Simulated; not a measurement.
Start from `C/N=C/N[SiH3]` and change one atom or group (the configuration at the double bond changes too) to get `C/N=C\[SiH3]`.

PBE0-D4/def2-TZVP geometries, multiplicity 1. Each molecule was computed in one conformer, which needn't be the lowest.

| property | `C/N=C/N[SiH3]` |
| --- | --- |
| HOMO–LUMO gap (ωB97M-V/def2-TZVPP) / eV | 11.17 |
| LUMO energy (B3LYP/def2-TZVPP) / eV | 0.25 |
| LUMO energy (PBE/def2-TZVPP) / eV | -0.55 |
| HOMO energy (PBE/def2-TZVPP) / eV | -5.59 |
| HOMO energy (B3LYP/def2-TZVPP) / eV | -6.57 |
| HOMO–LUMO gap (PBE0/def2-TZVPP) / eV | 7.28 |

Q: What does the change do to each property? (An estimate is asked.)

A: Computed: 
```tsv
property	`C/N=C\[SiH3]`	shift
HOMO–LUMO gap (ωB97M-V/def2-TZVPP) / eV	10.37	-0.80
LUMO energy (B3LYP/def2-TZVPP) / eV	-1.25	-1.50
LUMO energy (PBE/def2-TZVPP) / eV	-2.06	-1.51
HOMO energy (PBE/def2-TZVPP) / eV	-5.60	-0.01
HOMO energy (B3LYP/def2-TZVPP) / eV	-6.76	-0.19
HOMO–LUMO gap (PBE0/def2-TZVPP) / eV	5.96	-1.32
```

With PBE0 the HOMO falls by 0.20 eV and the LUMO falls by 1.53 eV, so the gap narrows by about 1.33 eV. PBE moves the HOMO by -0.01 eV and ωB97M-V by -0.27 eV.

B3LYP here is the variant with VWN-RPA as its local correlation; programs differ in this.

Positive LUMOs are unbound, so they and the gaps depend on the basis.

Wall times of runs on species here (11 to 13 atoms): PBE0-D4/def2-TZVPP single point (2 runs), 3.2 to 3.8 s each on 2 to 4 threads; B97M-V/def2-TZVPP single point, 15 s on 2 threads; PBE0-D4/def2-TZVP relaxation (2 runs), 24 to 37 s each on 2 to 4 threads; PBE0-D4/def2-TZVP vibrational analysis, 3.1 min on 2 threads. The processor was Arm Neoverse V1. The hosts were shared with other jobs. The program was a development build.
